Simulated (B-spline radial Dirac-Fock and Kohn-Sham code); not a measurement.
## How the binding energies of Pa⁷⁷⁺ add up

System: the Pa⁷⁷⁺ ion in the configuration 1s2 2s2 2p6 3s2 3p2; nuclear rms radius 5.6995 fm (A = 231).

The computed values come from an atomic code on a B-spline grid: Dirac-Fock energy differences between relaxed states, corrected for Breit and QED terms. No correlation. Energies are counted from the vacuum level.

All terms are in eV, carry their sign (relaxation lowers the binding energy) and add up to the binding energy; ⟨r⟩ is the mean radius of the orbital in the initial state.

```
subshell  −ε (Koopmans)  relaxation    Breit  self-energy  vacuum polarisation  binding energy  ⟨r⟩ (bohr)
      1s       120751.4      -33.97  -452.31      -327.51                80.44        120018.0       0.014
      2s        28254.7       -5.93   -54.79       -54.66                12.86         28152.2       0.057
   2p1/2        27538.5       -9.08   -90.55        -5.04                 1.49         27435.3       0.046
   2p3/2        23818.7       -6.11   -46.47        -5.54                -0.33         23760.3       0.056
      3s        11372.5       -0.58   -13.80       -14.91                 3.46         11346.7       0.140
      3p        10466.3       -0.59   -14.88        -1.97                 0.10         10449.0       0.144
```

For the deepest level, K (1s), the Breit terms make up -0.377 % of the binding energy, QED -0.206 % and orbital relaxation -0.028 %.

Spin-orbit splittings: 2p 3675.0 eV.

Going to the tabulated ground configuration of the next ion removes an electron from M2,3 (3p), computed at 10449.0 eV. NIST lists 11100 ± 120 eV as the ionisation energy of this species (theoretical), +651.01 eV from the computed value. Where a p, d or f shell is open in either ion the computed value averages over both j values and all terms, while the table refers to the lowest levels; that difference holds spin-orbit splitting (largest in heavy or highly charged ions), term energies where several electrons share open shells, and correlation, and it can reach 10 % or more.
